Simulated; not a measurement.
Results of a calculation; reference values are marked as such.
All-electron atom: Og in [Rn] 5f14 6d10 7s2 7p6 (a chosen configuration; the ground configuration is not known).

Level of theory: non-relativistic Kohn-Sham, exchange-only LDA, spin-polarised, spherical densities, point nucleus; relativity is left out, which matters for an element this heavy (a radial shooting solver on a logarithmic mesh with Libxc functionals).

Energy parts (eV):
part                   energy
total             -1259982.57
kinetic            1259982.57
electron-nucleus  -2982031.98
Hartree             479068.14
exchange            -17001.30

Orbitals (lengths in bohr, moments of r in powers of bohr; r(90%) holds 90 % of the orbital's charge):
orbital  occ.  eigenvalue (eV)  r(90%)
1s          2        -168358.0  0.0227
2s          2        -30741.56  0.0812
2p          6        -29984.68  0.0718
3s          2        -8453.559   0.188
3p          6        -8061.517   0.181
3d         10        -7325.907   0.161
4s          2        -2477.815   0.376
4p          6        -2281.347   0.375
4d         10        -1910.568   0.369
4f         14        -1386.357   0.348
5s          2        -655.8319   0.715
5p          6        -567.1126   0.733
5d         10        -404.1949   0.774
5f         14        -190.5297   0.872
6s          2        -130.9953    1.42
6p          6         -98.3655    1.52
6d         10         -43.9210    1.83
7s          2         -13.8699    3.39
7p          6          -6.3192    4.16

The highest occupied level is 7p at -6.319 eV. Virial ratio -V/T = 2.00000. The electron density at the nucleus is 1.194e+06 e/bohr^3.

Cost: the calculation behind this took 0.33 s on one thread (processor not recorded).
